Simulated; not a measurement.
All-electron atom: I V in [Kr] 4d9.5 5s2 5p1 5d0.5 (fractional occupations, a model configuration). All-electron calculation, Dirac Kohn-Sham, exchange-only LDA, spin-unpolarised, spherical densities, finite nucleus; open shells are shared between the two j in proportion to 2j + 1; Fermi nuclear charge, rms radius 4.75 fm. Program: a radial shooting solver on a logarithmic mesh with Libxc functionals.

Normalised radial functions P(r) = r R(r) (large component), r in bohr:

| r | 4d3/2 | 4f5/2 |
|---|---|---|
| 0.0009447 | 0.0000 | 0.0000 |
| 0.00126 | 0.0000 | 0.0000 |
| 0.001681 | 0.0000 | 0.0000 |
| 0.002241 | 0.0000 | 0.0000 |
| 0.00299 | 0.0001 | 0.0000 |
| 0.003987 | 0.0002 | 0.0000 |
| 0.005361 | 0.0004 | 0.0000 |
| 0.00715 | 0.0009 | 0.0000 |
| 0.009537 | 0.0019 | 0.0000 |
| 0.01272 | 0.0041 | 0.0000 |
| 0.01696 | 0.0086 | 0.0000 |
| 0.02263 | 0.0180 | 0.0001 |
| 0.03018 | 0.0366 | 0.0003 |
| 0.04025 | 0.0716 | 0.0008 |
| 0.05368 | 0.1336 | 0.0022 |
| 0.0716 | 0.2334 | 0.0056 |
| 0.09627 | 0.3773 | 0.0141 |
| 0.1284 | 0.5327 | 0.0320 |
| 0.1713 | 0.6330 | 0.0673 |
| 0.2284 | 0.5684 | 0.1299 |
| 0.3046 | 0.2481 | 0.2271 |
| 0.4063 | -0.2977 | 0.3561 |
| 0.5419 | -0.8593 | 0.4965 |
| 0.7228 | -1.1500 | 0.6143 |
| 0.964 | -1.0451 | 0.6829 |
| 1.286 | -0.6868 | 0.6958 |
| 1.715 | -0.3223 | 0.6493 |
| 2.306 | -0.0974 | 0.5304 |
| 3.075 | -0.0179 | 0.3547 |
| 4.102 | -0.0016 | 0.1745 |
| 5.471 | -0.0001 | 0.0556 |
| 7.296 | 0.0000 | 0.0098 |

4d3/2: eigenvalue -99.235 eV, 1 radial node at r = 0.351 bohr, <r> = 0.899 bohr, 90 % of the charge inside 1.36 bohr. 4f5/2 (empty): eigenvalue -24.993 eV, 0 radial nodes, <r> = 1.76 bohr, 90 % of the charge inside 2.99 bohr.

The calculation behind this took 0.19 s on one thread of Arm Neoverse N1. The host was shared, so the time is rough.
